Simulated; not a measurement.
Dynamic dipole polarisability and lines of the mendelevium ion Md22+, [Xe] 4f14 5d10 6s1. Calculated with a radial shooting solver on a logarithmic mesh with Libxc functionals: scalar-relativistic Kohn-Sham, exchange-only LDA, spin-polarised, spherical densities, finite nucleus; open shells are filled with parallel spins first (spin-orbit coupling, left out, can overturn this in heavy ions); Fermi nuclear charge, rms radius of each element as measured or else 0.836 A^(1/3) + 0.57 fm. Time-dependent linear response with the Hartree and adiabatic exchange-only LDA kernel, continuum included through the Sternheimer equations, no spin-orbit coupling, so fine structure and intercombination lines are absent. Lines are the poles of the dipole polarisability below minus the highest occupied eigenvalue, found on a grid refined at the orbital gaps; the lowest seven at most are given, and weak or close lines can be missed. The first line takes the name of the lowest orbital gap if no other gap lies below it; otherwise a line is named after a gap within 0.6 % of it, if that gap stands alone.

photon energy (eV),alpha (bohr^3)
0,0.4416
39.474,0.5408
86.842,0.08864
134.21,0.4462

Lines (eV, oscillator strength): 67.109 (18.47 nm, 6s-6p), f = 1.02; 161.11 (7.696 nm, unassigned), f = 0.0153; 190.50 (6.508 nm, unassigned), f = 9.43; 210.87 (5.880 nm, unassigned), f = 2.82; 220.53 (5.622 nm, 6s-7p), f = 0.142; 305.16 (4.063 nm, unassigned), f = 0.686. Higher lines, where found, are left out when the end of the mesh affects them. Those listed give 94 % of the static polarisability (sum of f/w^2). Orbital energy gaps for comparison: 6s-6p 65.716 eV; 5d-5f 158.41 eV; 5d-5f down 158.85 eV; 5d-6p 207.00 eV; 5d-6p down 209.08 eV.

Time and hardware: the calculation behind this took 15 s of wall time on one thread (processor not recorded).
